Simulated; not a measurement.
trans-Cu(MeOH)2(tfac)2 (C₁₂H₁₆CuF₆O₆), relaxed as a doublet with UKS r2SCAN-D4/def2-SVP, starting from the GFN2-xTB geometry. Force threshold 0.03 eV/Å.

Single mean-field runs in def2-SVP are fitted with def2-universal-jkfit.

Start:

```xyz
41

C     3.179   -0.077    0.038
C    -3.105   -0.508    0.638
C    -0.099    1.097   -2.790
C     0.077    0.959   -4.283
C    -0.532    2.361   -2.334
C    -0.735    2.668   -1.006
C    -1.202    4.123   -0.768
C     0.475   -0.867    2.595
C     0.716   -0.648    4.069
C     0.526   -2.207    2.150
C     0.297   -2.578    0.841
C     0.426   -4.099    0.588
Cu   -0.059    0.112   -0.121
F    -2.333    4.402   -1.439
F    -0.287    5.013   -1.197
F    -1.433    4.393    0.514
F    -0.316   -4.815    1.452
F     1.694   -4.515    0.748
F     0.045   -4.455   -0.636
O     2.195    0.934   -0.082
O    -2.358   -0.361   -0.555
O     0.144    0.102   -2.084
O    -0.595    1.982    0.030
O     0.262    0.133    1.884
O     0.001   -1.894   -0.165
H     2.152    1.440    0.739
H     4.177    0.363    0.125
H     3.123   -0.671   -0.872
H     2.992   -0.727    0.897
H    -2.249   -1.224   -0.975
H    -4.131   -0.818    0.416
H    -3.117    0.469    1.116
H    -2.646   -1.232    1.317
H    -0.862    1.182   -4.785
H     0.391   -0.052   -4.524
H     0.825    1.667   -4.629
H    -0.713    3.129   -3.068
H     0.002   -1.228    4.649
H     0.608    0.406    4.306
H     1.717   -0.982    4.333
H     0.749   -2.976    2.870
```

| step | energy (eV) | largest force component (eV/Å) | SCF passes |
| --- | --- | --- | --- |
| 1 | -85874.1847 | 1.144 | 26 |
| 2 | -85874.3431 | 0.463 | 26 |
| 3 | -85874.3764 | 0.168 | 26 |
| 4 | -85874.3838 | 0.224 | 27 |
| 5 | -85874.3924 | 0.120 | 27 |
| 6 | -85874.3986 | 0.109 | 26 |
| 7 | -85874.4043 | 0.148 | 24 |
| 8 | -85874.4085 | 0.135 | 26 |
| 9 | -85874.4153 | 0.214 | 30 |
| 10 | -85874.4206 | 0.213 | 25 |
| 11 | -85874.4287 | 0.344 | 25 |
| 15 | -85874.4516 | 0.365 | 24 |
| 19 | -85874.4796 | 0.182 | 23 |
| 23 | -85874.5015 | 0.240 | 31 |
| 27 | -85874.5134 | 0.234 | 25 |
| 31 | -85874.5187 | 0.136 | 25 |
| 35 | -85874.5227 | 0.113 | 24 |
| 39 | -85874.5273 | 0.073 | 19 |
| 43 | -85874.5299 | 0.030 | 26 |
| 47 | -85874.5355 | 0.044 | 26 |
| 51 | -85874.5392 | 0.111 | 25 |
| 55 (rejected) | -85874.5426 | 0.186 | 24 |
| 59 | -85874.5452 | 0.051 | 26 |
| 63 | -85874.5471 | 0.061 | 18 |
| 66 | -85874.5480 | 0.029 | 19 |

Force components are those of the run's own axes.

End:

```tsv
atom	x (Å)	y (Å)	z (Å)
C1	3.003	-0.043	0.172
C2	-2.940	-1.558	0.587
C3	-0.473	1.160	-2.817
C4	-0.529	0.841	-4.288
C5	-0.410	2.514	-2.405
C6	-0.401	2.895	-1.062
C7	-0.313	4.389	-0.719
C8	0.229	-0.711	2.637
C9	0.287	-0.389	4.108
C10	0.465	-2.044	2.210
C11	0.442	-2.415	0.864
C12	0.701	-3.883	0.499
Cu13	-0.220	0.221	-0.086
F14	-0.298	5.181	-1.802
F15	0.818	4.622	-0.030
F16	-1.343	4.760	0.047
F17	0.977	-4.653	1.561
F18	1.731	-3.974	-0.352
F19	-0.380	-4.400	-0.108
O20	2.021	0.882	-0.260
O21	-2.448	-0.494	-0.207
O22	-0.488	0.164	-2.037
O23	-0.433	2.171	-0.028
O24	-0.021	0.259	1.869
O25	0.217	-1.701	-0.153
H26	1.961	1.609	0.377
H27	4.022	0.380	0.108
H28	2.943	-0.914	-0.496
H29	2.825	-0.393	1.205
H30	-2.291	-0.818	-1.107
H31	-3.981	-1.819	0.321
H32	-2.929	-1.219	1.633
H33	-2.316	-2.466	0.506
H34	-0.559	1.739	-4.918
H35	-1.413	0.217	-4.491
H36	0.352	0.235	-4.552
H37	-0.382	3.293	-3.165
H38	0.442	-1.278	4.733
H39	-0.645	0.119	4.402
H40	1.105	0.329	4.286
H41	0.673	-2.809	2.957
```

By distances, no bond broke or formed. The bond that changes most is Cu13–O24, from 2.03 to 1.97 Å (atoms count from 1).

The force fell under the threshold at step 34, but the optimiser went on and released 0.026 eV more. No frequencies were taken in this run, so the end may be a saddle point.

Run time 9.6 min (2 threads of AMD EPYC 7R13 on a shared host and a share (18 GiB) of an NVIDIA H100 80GB HBM3), peak host memory 1 GiB.
